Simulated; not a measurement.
Harmonic frequencies (cm⁻¹) at PBE0-D4/def2-TZVP from the program: 51, 100, 129, 134, 260, 284, 408, 592, 606, 718, 764, 1228, 1444, 1445, 2451, 3062, 3150, 3166.

Each molecule was computed in one conformer, which needn't be the lowest.

(1) Which molecule is it?
A. `[OH][Ga]([F])[O][SiH3]`
B. `[CH3][Ga]([Cl])[SeH]`
C. `[SiH3][O][GaH][Br]`
D. `C[Se][GaH][Cl]`

Results:

(1) B.

Wall-clock times of runs on species here: PBE0-D4/def2-TZVP vibrational analysis (4 runs), 1.7 to 2.5 min each. They ran on 2 to 4 threads of AMD EPYC 7R13 or Intel Xeon Platinum 8488C (where recorded), plus one NVIDIA H100 GPU for one of the runs. Some shared hosts and GPUs; development build.
